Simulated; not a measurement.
Reactions of ClFGeH₅NSi (`F[SiH](Cl)[NH][GeH3]`).

Gas-phase electronic energies from the program, PBE0-D4/def2-TZVP geometries. CCSD(T)/CBS is the MP2 limit (def2-TZVPP, def2-QZVPP) plus CCSD(T) − MP2 in def2-TZVPP, frozen cores. This one scheme is used for every species. For Ge outer-core shells are correlated without core-valence functions, which leaves a few kJ/mol of doubt a bond. Scalar relativity is left out up to krypton. One conformer a species, not always the lowest.

Task: Order these by ΔE at CCSD(T)/CBS, lowest first. (Estimate.)
A. `F[SiH](Cl)[NH][GeH3]` + `[CH3][Al]([OH])[F]` → `[CH3][Al]([F])[O][GeH3]` + `N[SiH](F)Cl`
B. `F[SiH](Cl)[NH][GeH3]` + `CC(C)[Si]Cl` → `F[SiH](Cl)[NH][GeH2][Cl]` + `CC(C)[SiH]`
C. `F[SiH](Cl)[NH][GeH3]` + `[SiH3][SiH3]` → `F[SiH](Cl)[SiH2][SiH3]` + `[NH2][GeH3]`
D. `F[SiH](Cl)[NH][GeH3]` → `N[SiH](F)Cl` + `[GeH2]`
E. `F[SiH](Cl)[NH][GeH3]` + `N#C[SiH](F)F` → `N#C[SiH](F)Cl` + `F[SiH](F)[NH][GeH3]`
F. `F[SiH](Cl)[NH][GeH3]` + `N=C=O` → `O=C=N[SiH](F)Cl` + `[NH2][GeH3]`
G. `F[SiH](Cl)[NH][GeH3]` + H–F → `F[SiH](F)[NH][GeH3]` + HCl
H. `F[SiH](Cl)[NH][GeH3]` + `N=CS` → `N=[C](S)[GeH3]` + `N[SiH](F)Cl`

Result: G (-11.4 kcal/mol), A (-5.3 kcal/mol), F (-3.1 kcal/mol), E (-0.1 kcal/mol), H (+6.3 kcal/mol), B (+15.5 kcal/mol), C (+21.7 kcal/mol), D (+43.3 kcal/mol).

Largest T1 diagnostic: 0.018, for `N=C=O`.

Wall times of runs on species here (2 to 12 atoms): PBE0-D4/def2-TZVPP single point (20 runs), 0.15 to 13 s each on 2 to 4 threads, plus one NVIDIA H100 GPU for one of the runs; PBE0-D4/def2-TZVP vibrational analysis (13 runs), 1.2 s to 3.9 min each on 2 to 4 threads. They ran on various AMD EPYC, Arm Neoverse and Intel Xeon processors (where recorded). Some hosts and some GPUs were shared, and the program was a development build.
